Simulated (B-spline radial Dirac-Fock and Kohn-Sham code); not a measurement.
**Internal conversion coefficients of Bh at 51.5 keV**

Z = 107 (bohrium), transition energy 51.5 keV. The computed values come from a radial B-spline solver: a Dirac-Hartree-Slater potential of the neutral atom with a Latter tail (no hole, which puts coefficients of high multipoles low close above an edge), finite nucleus with surface currents. The K shell is not open to conversion at this energy. Subshells that would emit electrons below 1 keV are left out.

```
subshell  electron energy (keV)     E3        E4       M1     M2        M5
      L1                  17.64    334      2490      102   2810    968000
      L2                  18.54  16600    200000     16.4    176     49100
      L3                  27.01  10200    151000    0.288   1220  8.98e+07
      M1                  42.52    229      3840     25.4    859  2.99e+06
      M2                  42.96   7010    165000     4.60   72.5    213000
      M3                  44.99   3670     74300   0.0808    385  7.56e+07
      M4                  45.70    414    109000   0.0102   8.41  1.37e+06
      M5                  46.06    786    110000  0.00471  0.210  4.13e+07
   total                         44400  1.03e+06      161   6070  2.74e+08
```

Q: For a pure E3 transition, what fraction of decays emits a photon?

A: 1/(1 + α) = 2.25e-05 with the total α = 44400; the total includes the outer subshells that are not listed.
